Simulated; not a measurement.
Correlation energies from several functionals, in hartree. Species: Si4+ [Ne]; Ra [Rn] 7s2; Sn3+ [Kr] 4d10 5s1; Ac2+ [Rn] 7s1; Se33+ 1s1. All-electron calculation, non-relativistic Kohn-Sham, PBE, spin-polarised, spherical densities, point nucleus. Program: a radial shooting solver on a logarithmic mesh with Libxc functionals. Every spin shell is full or empty, so the densities are truly spherical. Functionals are evaluated on that one density, not self-consistently.

functional,Si4+,Ra,Sn3+,Ac2+,Se33+
PW92,-0.87683,-9.1827,-4.6208,-9.2125,-0.067387
PZ,-0.87417,-9.1939,-4.6185,-9.2236,-0.068230
PBEsol,-0.45982,-6.0715,-2.9026,-6.0819,-0.0086384
LYP,-0.42900,-4.7557,-2.4350,-4.7573,0
OP (B88),-0.43401,-4.6606,-2.3730,-4.6687,0
TPSS,-0.39323,-5.4257,-2.5684,-5.4339,0
revTPSS,-0.40204,-5.4736,-2.5961,-5.4777,0
SCAN,-0.37849,-5.4679,-2.5532,-5.4759,0
r2SCAN,-0.38205,-5.4885,-2.5671,-5.4966,0

Timing: 5 timed runs behind this took 0.08 to 0.45 s of wall time each (median 0.29 s), on one thread (processor not recorded).
